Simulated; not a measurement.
The numbers below are computed, except where a source is named.
Effect of the nuclear size on neutral hassium, [Rn] 5f14 6d6 7s2. Code: a radial shooting solver on a logarithmic mesh with Libxc functionals. Model: Dirac Kohn-Sham, LDA (Slater exchange, Perdew-Wang correlation), spin-unpolarised, spherical densities, finite nucleus; open shells are shared between the two j in proportion to 2j + 1; Fermi nuclear charge, rms radius 5.97 fm. The rms radius is varied about that value; shifts are against it.

rms radius (fm)  total energy shift (eV)  density at nucleus (e/bohr^3)  1s1/2 shift (meV)  2s1/2 shift (meV)  6s1/2 shift (meV)  6p1/2 shift (meV)  7s1/2 shift (meV)  6d5/2 shift (meV)  7p1/2 (empty) shift (meV)
5.1671                              -446                      2.763e+07            -162000             -32900               -144              -12.8              -13.2               5.93                       1.14
5.6862                              -158                      2.549e+07             -57300             -11600              -51.0              -4.55              -4.67               2.09                      0.401
5.9666                                 0                      2.448e+07              0.000              0.000              0.000              0.000              0.000              0.000                      0.000
6.3246                               203                      2.331e+07              73800              15000               65.6               5.89               6.01              -2.70                     -0.516
6.784                                466                      2.197e+07             170000              34300                151               13.6               13.8              -6.20                      -1.18

Slopes of the eigenvalues against <r^2> in GHz/fm^2, as finite differences over the two radii next to the reference (eigenvalue slopes, not the field-shift constants of lines): 1s1/2 4140000, 2s1/2 838000, 6s1/2 3680, 6p1/2 329, 7s1/2 337, 6d5/2 -151, 7p1/2 (empty) -28.9.

Timing: 5 timed runs behind this needed 0.23 to 0.25 s of wall time each (median 0.25 s), on one thread (processor not recorded).
